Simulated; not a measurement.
Two isomers of C3H10N2O2W: A = `C[N]=[W](=[O])([OH])[N](C)C`, B = `C[N]=[W]([OH])(=[N]C)[O]C`.

Calculated with an electronic-structure code (gas phase, PBE0-D4/def2-TZVP geometries, no zero-point term in ΔE). CBS: MP2 limit from def2 TZ/QZ plus the TZ coupled-cluster correction, frozen cores. DFT in def2-TZVPP. B3LYP here is the variant with VWN-RPA as its local correlation; programs differ in this. Elements past krypton have def2 core potentials. For W outer-core shells are correlated without core-valence functions, which leaves a few kJ/mol of doubt a bond. Each species was taken in one conformer, which may not be the lowest.

Problem. Which is lower in electronic energy at CCSD(T)/CBS, and by how much? (Best estimate.)

Solution. Computed: A, by 16.5 kcal/mol.

Problem. Give E(B) − E(A) in kcal/mol with LDA (SPW92), CCSD(T)/def2-TZVPP, B3LYP, ωB97M-V, B2PLYP, HF/def2-TZVPP, BLYP-D4. (Best estimate.)

Solution. Computed: LDA (SPW92) 17.4, CCSD(T)/def2-TZVPP 16.6, B3LYP 14.1, ωB97M-V 16.7, B2PLYP 15.9, HF/def2-TZVPP 10.6, BLYP-D4 16.4. None reverses the order clearly.

Largest T1 diagnostic: 0.019.

From PBE to PBE0 (25 % exact exchange), in def2-TZVPP and without D4, E(B) − E(A) moves by −0.9 kcal/mol. In def2-TZVPP, CCSD(T) changes the Hartree–Fock value by +6.0 kcal/mol (the triples alone add +1.2 kcal/mol) and MP2 changes it by +6.9 kcal/mol.

Wall times of runs on species here (18 atoms): wB97M-V/def2-TZVPP single point (2 runs), 5.5 to 8.5 s each; PBE0-D4/def2-TZVPP single point (2 runs), 7 to 13 s each; B97M-V/def2-TZVPP single point (2 runs), 9.1 to 13 s each; PBE0-D4/def2-TZVP relaxation (2 runs), 63 to 97 s each. They ran on one NVIDIA H100 GPU, with 4 threads of AMD EPYC 7R13. The hosts and some GPUs were shared, so the times are rough. The program was a development build.
